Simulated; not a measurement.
Q: Coulomb parameter of the 5d shell of the platinum ion Pt3+ in the model configuration [Xe] 4f14 5d5.5 6s1.5, as a second difference U = [E(n + 0.5) + E(n - 0.5) - 2 E(n)] / (0.5)^2 with all orbitals relaxed. "Bare": the charge of the atom changes with n. "Screened": the 6s shell takes up the change at fixed total charge, which measures U(5d,5d) + U(6s,6s) - 2 U(5d,6s). All-electron calculation, scalar-relativistic Kohn-Sham, r2SCAN, spin-unpolarised, spherical densities, finite nucleus; meta-GGA in the generalised Kohn-Sham scheme; Fermi nuclear charge, rms radius 5.427 fm. Program: a radial shooting solver on a logarithmic mesh with Libxc functionals. Estimate both.

A: U(bare) = 13.790 eV, U(screened by 6s) = 1.040 eV, against the Slater integral F0(5d,5d) = 17.069 eV with frozen orbitals.

Timing: 5 timed runs behind this took 0.14 s of wall time each, on one thread (processor not recorded).
